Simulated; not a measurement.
`S[CH2][GaH2]` + `OBCl` → `SCOBCl` + `[GaH3]`  (substitution at a C–Ga bond)

Calculated with an electronic-structure code (gas phase, PBE0-D4/def2-TZVP geometries, no zero-point term in ΔE). CCSD(T)/CBS is the MP2 limit (def2-TZVPP, def2-QZVPP) plus CCSD(T) − MP2 in def2-TZVPP, frozen cores. This one scheme is used for every species. Functionals use def2-TZVPP. B3LYP here is the variant with VWN-RPA as its local correlation; programs differ in this. For Ga outer-core shells are correlated without core-valence functions, which leaves a few kJ/mol of doubt a bond. Scalar relativity is left out up to krypton. Each species was taken in one conformer, which may not be the lowest. Close contacts that the SMILES don't draw, and that count in the energies: Ga···S 2.62 Å in `S[CH2][GaH2]`.

```
             level  ΔE (kcal/mol)  difference from CCSD(T)/CBS
         r2SCAN-D4           22.3                         -1.1
          B3LYP-D4           19.2                         -4.2
           ωB97X-V           18.9                         -4.5
            B2PLYP           20.4                         -3.0
            r2SCAN           22.4                         -1.0
              PBE0           21.5                         -1.9
     HF/def2-TZVPP           14.7                         -8.7
   CCSD/def2-TZVPP           20.7                         -2.7
CCSD(T)/def2-TZVPP           21.6                         -1.8
    CCSD/CBS(def2)           22.5                         -0.9
       CCSD(T)/CBS           23.4                            0
```

Largest T1 diagnostic among the species: 0.013.

In def2-TZVPP, CCSD(T) changes the Hartree–Fock value by +7.0 kcal/mol (the triples alone add +0.9 kcal/mol) and MP2 changes it by +9.1 kcal/mol.

CCSD(T)/CBS has its own doubt, a few kJ/mol and more with outer-core shells, so smaller differences from it don't rank the levels.

Wall-clock times of runs on species here (4 to 9 atoms): PBE0-D4/def2-TZVPP single point (4 runs), 0.75 to 3.3 s each on 2 to 4 threads; wB97X-V/def2-TZVPP single point (4 runs), 2 to 8 s each on 2 to 4 threads; MP2/def2-QZVPP single point (2 runs), 16 to 20 s each on 2 to 4 threads; CCSD(T)/def2-QZVPP single point (2 runs), 29 s to 4.8 min each on 2 threads. They ran on Arm Neoverse V1 or Arm Neoverse V2 (where recorded). Some hosts were shared with other jobs. The program was a development build.
